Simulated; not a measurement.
Q: Cf II, 97 electrons, occupied as [Rn] 5f10 7s1. Method: Dirac Kohn-Sham, LDA (Slater exchange, Perdew-Wang correlation), spin-unpolarised, spherical densities, point nucleus; open shells fill j = l - 1/2 first; computed with a radial shooting solver on a logarithmic mesh with Libxc functionals. Some entries of the table are withheld. Estimate them.

orbital  occ.  eigenvalue (Ry)  <1/r> (bohr^-1)  <r> (bohr)
1s1/2       2        -9948.904            138.9     0.01237
2s1/2       2        -1904.388            35.60     0.05109
2p1/2       2        -1839.543            35.43     0.04100
2p3/2       4        -1452.363            24.52     0.05210
3s1/2       2        -490.4683            12.83      0.1335
3p1/2       2        -461.0931            12.70      0.1250
3p3/2       4        -370.3994            9.804      0.1448
3d3/2       4        -325.2444            9.711      0.1244
3d5/2       6        -307.5679            9.169      0.1301
4s1/2       2        -129.6653            5.500         (1)
4p1/2       2        -116.2203            5.381      0.2859
4p3/2       4        -91.80938            4.383      0.3243
4d3/2       4        -70.84172            4.212      0.3184
4d5/2       6        -66.46754            4.020      0.3295
4f5/2       6        -38.81405            3.777         (2)
4f7/2       8        -37.61502            3.706         (3)
5s1/2       2        -29.90180            2.489      0.5891
5p1/2       2        -24.43429            2.374      0.6083
5p3/2       4        -18.19228            1.992      0.6897
5d3/2       4        -10.27018            1.772      0.7582
5d5/2       6         -9.34555            1.695      0.7864
6s1/2       2         -4.61798            1.032       1.305
6p1/2       2         -3.01674           0.9106       1.460
6p3/2       4         -2.06174           0.7421       1.739
5f5/2       6         -0.84514              (4)       1.179
5f7/2       4         -0.72658              (5)       1.228
7s1/2       1         -0.70998              (6)       3.541

A: 
(1) 4s1/2 <r> (bohr): 0.2886
(2) 4f5/2 <r> (bohr): 0.3133
(3) 4f7/2 <r> (bohr): 0.3186
(4) 5f5/2 <1/r> (bohr^-1): 1.150
(5) 5f7/2 <1/r> (bohr^-1): 1.110
(6) 7s1/2 <1/r> (bohr^-1): 0.3534

Timing: the run behind this took 0.27 s of wall time on one thread (processor not recorded).
